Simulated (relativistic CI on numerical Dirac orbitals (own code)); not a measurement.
**Inner-shell lines of Ds98+**

Calculated at this level of theory: Dirac-Coulomb-Breit CI, orbitals from a KLI potential per configuration, model QED, valence Slater integrals scaled by 0.9 (own radial code, finite nucleus).

Configuration list (outside the closed core 1s2 2s2): 2p6.3s2, 2p5.3s2.3d, 2p5.3s2.4s, 2p5.3s2.4d, 2p5.3s.3p.3d, 2p6.3s.3p, 2p5.3s.3p.4s. Levels of other configurations are missing.

The table holds the strongest lines. The upper levels have an inner-shell vacancy. Auger decay, open to those above the ionisation limit, is not computed, and radiative decays to configurations outside the model are missing too. Absolute energies can be off by a few tenths of a per cent, and at this charge the scaling can make term splittings too narrow, so close lines can change order. LS names give the leading component, which can be well under half, for lower levels too. Brackets number the levels in order of energy.

| λ (Å) | Upper | Lower | A (s⁻¹) | gA (s⁻¹) |
| --- | --- | --- | --- | --- |
| 0.576217 | 2p5.3s.3p.3d 3D_3 [81] | 2p6.3s.3p 3P°_2 [4] | 4.27e+15 | 2.99e+16 |
| 0.5762 | 2p5.3s.3p.3d 3P_1 [38] | 2p6.3s.3p 3P°_0 [2] | 1.24e+16 | 3.71e+16 |
| 0.576184 | 2p5.3s.3p.3d 3D_2 [41] | 2p6.3s.3p 3P°_1 [3] | 1.41e+16 | 7.07e+16 |
| 0.576046 | 2p5.3s.3p.3d 3D_1 [43] | 2p6.3s.3p 3P°_1 [3] | 1.30e+16 | 3.89e+16 |
| 0.575961 | 2p5.3s.3p.3d 3D_3 [82] | 2p6.3s.3p 3P°_2 [4] | 6.98e+15 | 4.89e+16 |
| 0.575847 | 2p5.3s2.3d 1P°_1 [27] | 2p6.3s2 1S_0 [1] | 1.41e+16 | 4.24e+16 |
| 0.575719 | 2p5.3s.3p.3d 1D_2 [93] | 2p6.3s.3p 1P°_1 [5] | 9.81e+15 | 4.90e+16 |
| 0.575513 | 2p5.3s.3p.3d 1P_1 [94] | 2p6.3s.3p 1P°_1 [5] | 1.39e+16 | 4.16e+16 |
| 0.575376 | 2p5.3s.3p.3d 3P_2 [88] | 2p6.3s.3p 3P°_2 [4] | 1.11e+16 | 5.55e+16 |
| 0.575297 | 2p5.3s.3p.3d 3P_1 [89] | 2p6.3s.3p 3P°_2 [4] | 8.39e+15 | 2.52e+16 |
| 0.439479 | 2p5.3s2.4d 1P°_1 [115] | 2p6.3s2 1S_0 [1] | 4.81e+15 | 1.44e+16 |
| 0.401964 | 2p5.3s.3p.3d 3D_2 [135] | 2p6.3s.3p 3P°_1 [3] | 7.50e+15 | 3.75e+16 |
| 0.401912 | 2p5.3s.3p.3d 3D_1 [134] | 2p6.3s.3p 3P°_0 [2] | 6.85e+15 | 2.06e+16 |
| 0.401611 | 2p5.3s.3p.3d 3P_1 [137] | 2p6.3s.3p 3P°_1 [3] | 7.32e+15 | 2.20e+16 |
| 0.401447 | 2p5.3s2.3d 3D°_1 [131] | 2p6.3s2 1S_0 [1] | 1.01e+16 | 3.02e+16 |
| 0.40143 | 2p5.3s.3p.3d 3P_2 [155] | 2p6.3s.3p 3P°_2 [4] | 9.77e+15 | 4.88e+16 |
| 0.401372 | 2p5.3s.3p.3d 5P_1 [156] | 2p6.3s.3p 3P°_2 [4] | 9.77e+15 | 2.93e+16 |
| 0.401322 | 2p5.3s.3p.3d 3D_1 [161] | 2p6.3s.3p 1P°_1 [5] | 8.96e+15 | 2.69e+16 |
| 0.401306 | 2p5.3s.3p.3d 3F_2 [162] | 2p6.3s.3p 1P°_1 [5] | 9.81e+15 | 4.90e+16 |
| 0.401226 | 2p5.3s.3p.3d 3D_3 [157] | 2p6.3s.3p 3P°_2 [4] | 9.57e+15 | 6.70e+16 |

The run behind this took 0.66 s of wall time on one thread (processor not recorded).
